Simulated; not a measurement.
The numbers below are computed, except where a source is named.
Species: Fr77+. Configuration: [Ne]. Code: a radial shooting solver on a logarithmic mesh with Libxc functionals. Model: Dirac Kohn-Sham, relativistic LDA (MacDonald-Vosko exchange, VWN5 correlation), spin-unpolarised, spherical densities, finite nucleus; Fermi nuclear charge, rms radius 5.6951 fm.

Unscreened Slater integrals over Kohn-Sham orbitals (eV). Large and small components are both included.

F0(2p3/2,2p3/2): 422.58
F2(2p3/2,2p3/2): 201.16
F0(2p3/2,2p1/2): 456.62
G2(2p3/2,2p1/2): 192.33
F0(2p3/2,2s1/2): 410.64
G1(2p3/2,2s1/2): 232.37
F0(2p3/2,1s1/2): 575.63
G1(2p3/2,1s1/2): 95.390
F0(2p1/2,2p1/2): 503.88
F0(2p1/2,2s1/2): 442.55
G1(2p1/2,2s1/2): 221.50
F0(2p1/2,1s1/2): 705.75
G1(2p1/2,1s1/2): 115.41
F0(2s1/2,2s1/2): 406.33
F0(2s1/2,1s1/2): 594.31
G0(2s1/2,1s1/2): 76.492
F0(1s1/2,1s1/2): 1752.4

Run time: the calculation behind this took 0.03 s (wall time) on one thread (processor not recorded).
